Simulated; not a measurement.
Species: Tl55+. Configuration: [Ar] 3d7 4p1 (not the ground configuration). Method: scalar-relativistic Kohn-Sham, MS2 meta-GGA, spin-unpolarised, spherical densities, finite nucleus; meta-GGA in the generalised Kohn-Sham scheme; Fermi nuclear charge, rms radius 5.4759 fm; computed with a radial shooting solver on a logarithmic mesh with Libxc functionals.

Unscreened Slater integrals over Kohn-Sham orbitals (eV).

integral    value
F0(4p,4p)  71.144
F2(4p,4p)  36.812
F0(4p,3d)  89.719
F2(4p,3d)  26.725
G1(4p,3d)  8.5768
G3(4p,3d)  8.7783
F0(4p,3p)  88.028
F2(4p,3p)  28.606
G0(4p,3p)  7.7811
G2(4p,3p)  9.3602
F0(4p,3s)  87.886
G1(4p,3s)  8.2539
F0(3d,3d)  159.68
F2(3d,3d)  82.248
F4(3d,3d)  53.134
F0(3d,3p)  148.67
F2(3d,3p)  71.484
G1(3d,3p)  76.768
G3(3d,3p)  51.246
F0(3d,3s)  148.67
G2(3d,3s)  60.661
F0(3p,3p)  142.34
F2(3p,3p)  71.203
F0(3p,3s)  142.10
G1(3p,3s)  92.741
F0(3s,3s)  142.18

Derived for the open shells (J is the average intra-shell exchange parameter used in DFT+U). 3d: Racah B = F2/49 - 5 F4/441 = 1.076 eV, C = 35 F4/441 = 4.217 eV, C/B = 3.92, F4/F2 = 0.646, J = (F2 + F4)/14 = 9.670 eV. 4p: J = F2/5 = 7.362 eV.

Run time: the run behind this needed 0.1 s of wall time on one thread (processor not recorded).
